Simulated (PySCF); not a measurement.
Compound: Zr(C5H4SMe)Cl3, C6H7Cl3SZr (singlet state).
Structure used (PBE0-D3(BJ)/def2-SVP), in Å, numbered top down from 1:
```
atom  x, y, z in Å
Zr1    0.1346    0.1491   -1.7004
C2    -0.3305   -0.5926    0.6191
S3    -1.9263   -0.1996    1.2164
C4    -1.6649    1.4420    1.9094
C5     0.8623    0.1798    0.6708
C6     1.8657   -0.5188   -0.0483
C7     1.3019   -1.7144   -0.5449
C8    -0.0560   -1.7620   -0.1436
H9    -2.6442    1.7591    2.2918
H10   -1.3376    2.1470    1.1315
H11   -0.9481    1.4139    2.7421
H12    0.9829    1.1456    1.1558
H13    2.8867   -0.1762   -0.2123
H14    1.8111   -2.4549   -1.1608
H15   -0.7739   -2.5441   -0.3849
Cl16   1.8089    0.1387   -3.3534
Cl17  -0.3108    2.4562   -1.3516
Cl18  -1.7180   -0.8519   -2.7588
```

Method used: PBE0-D3(BJ)/def2-SVP geometry optimisation, gas phase, def2 core potentials past Kr (PySCF 2.14.0).

Question: Which atoms are bound to Zr1, and at what distances?

Answer: 8 atoms: Cl16 2.353 Å, Cl18 2.357 Å, Cl17 2.375 Å, C8 2.472 Å, C2 2.479 Å, C5 2.481 Å, C7 2.484 Å, C6 2.484 Å. The nearest atom not counted as bound is H15, at 3.13 Å (others tie with it).

Question: List the angles at Zr1, the widest 15.

Answer: 
| angle | degrees | distance of the outer atoms (Å) |
| --- | --- | --- |
| C2–Zr1–Cl16 | 142.1 | 4.57 |
| C7–Zr1–Cl17 | 138.5 | 4.54 |
| C6–Zr1–Cl18 | 137.1 | 4.51 |
| C5–Zr1–Cl18 | 131.7 | 4.41 |
| C8–Zr1–Cl17 | 130.1 | 4.40 |
| C8–Zr1–Cl16 | 119.6 | 4.17 |
| C5–Zr1–Cl16 | 117.6 | 4.13 |
| Cl17–Zr1–Cl18 | 109.3 | 3.86 |
| C6–Zr1–Cl17 | 107.1 | 3.91 |
| C7–Zr1–Cl18 | 105.1 | 3.84 |
| Cl16–Zr1–Cl18 | 104.0 | 3.71 |
| Cl16–Zr1–Cl17 | 103.9 | 3.72 |
| C2–Zr1–Cl18 | 98.4 | 3.66 |
| C2–Zr1–Cl17 | 96.8 | 3.63 |
| C7–Zr1–Cl16 | 89.4 | 3.40 |

Question: Describe the arrangement about Zr1 in numbers.

Answer: Angles from 33.0° to 142.1°. Some of the bound atoms are bonded to each other. The Zr–C distances aren't all alike: 2.472 to 2.484 Å. The Zr–Cl distances aren't all alike: 2.353 to 2.375 Å.

Question: What are the other bond lengths?

Answer: C2–S3 1.749 Å; C2–C5, C2–C8 1.422 Å; S3–C4 1.801 Å; C5–C6, C7–C8 1.418 Å; C6–C7 1.412 Å. (A selection.)

Question: Give some angles away from the centre.

Answer: Zr1–C2–S3 115.1°, Zr1–C2–C5 73.4°, S3–C2–C5 129.1°, S3–C2–C8 122.9°, C5–C2–C8 107.7°, C2–S3–C4 101.8°, Zr1–C5–C2 73.3°, Zr1–C5–C6 73.5°, C2–C5–C6 107.9°, Zr1–C6–C5 73.3°.

Question: What are the rotational constants (commonest isotopes, rigid rotor)?

Answer: A = 715.7, B = 424.3, C = 413.7 MHz: a near-prolate asymmetric top.

Point group: C1 (no symmetry element, even within 0.4 Å). Charge 0, singlet. Not checked by PBE0-D3(BJ)/def2-SVP frequencies.

Hardware: one thread, Arm Neoverse V2 (aarch64), on a shared host. Cost: 28 min, 1.4 GiB resident at most. This is the geometry optimisation.
